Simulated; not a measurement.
Harmonic frequencies (cm⁻¹) at PBE0-D4/def2-TZVP from the program: 61, 168, 251, 351, 387, 399, 410, 462, 618, 630, 664, 727, 1013, 1232, 1865, 2000, 2007, 3748.

Each molecule was computed in one conformer, which needn't be the lowest.

(1) Which molecule is it?
A. `FB1NC1F`
B. `O=C(O)[Se][GaH2]`
C. `N[AsH][SiH3]`
D. `ClC1C[SiH2]O1`

## Answers

(1) B.

Wall-clock times of runs on species here: PBE0-D4/def2-TZVP vibrational analysis (4 runs), 89 s to 3 min each. They ran on 2 to 4 threads of Arm Neoverse V1 or Arm Neoverse V2. Shared hosts; development build.
